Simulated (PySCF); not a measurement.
SMILES CC(C)(C)N[SiH2][NH], doublet, GFN2-xTB optimised geometry. Atoms within 1.6 Å of the plane z = 0.0 Å (x, y, z in Å): N5 (-0.04, -1.04, -1.55), Si6 (0.43, -0.36, 0.00), N7 (2.09, -0.36, 0.00), H8 (-2.64, -0.89, -1.20), H9 (-2.05, 0.77, -1.09), H18 (0.05, 1.07, 0.00), H19 (-0.44, -1.07, 0.95), H20 (2.64, -0.79, 0.73).

Level of theory: PySCF with unrestricted PBE0/def2-SVP. Cells within 0.4 Å of a nucleus heavier than hydrogen are left out (blank, or x).

Map of the deformation density (molecule minus spherical neutral atoms) (e/bohr³) on the plane z = 0.0 Å:

```
|22222222222222222222222222222|
|22222222222222222222222222222|
|22222222222222222222222222222|
|22222222222222222222222222222|
|22222222222222222222222222222|
|22222222222222222222222222222|
|22222222222222222222222222222|
|22222222222221112222222222222|
|22222222222111111112222222222|
|22222221111111111111222222222|
|22222211111111222111122222222|
|22222111111123963111112222222|
|22221111111124983111122222222|
|22221111111113542122222112222|
|222211111111001x1255x52111222|
|222211111111001xx39xx93111222|
|222211111111111x1374x32111222|
|22221111111112100121011111222|
|22221111111111100111111111222|
|22222111111111111111111112222|
|22222222211111111111111122222|
|22222222222111111111112222222|
|22222222222221111112222222222|
|22222222222222222222222222222|
|22222222222222222222222222222|
|22222222222222222222222222222|
|22222222222222222222222222222|
|22222222222222222222222222222|
|22222222222222222222222222222|
```
Scale: ten equal steps from -0.018 (start of '0') to 0.071 (end of '9'), in the order '0123456789'; x runs from -5.00 to 5.00, y from -5.00 (bottom) to 5.00 (top).
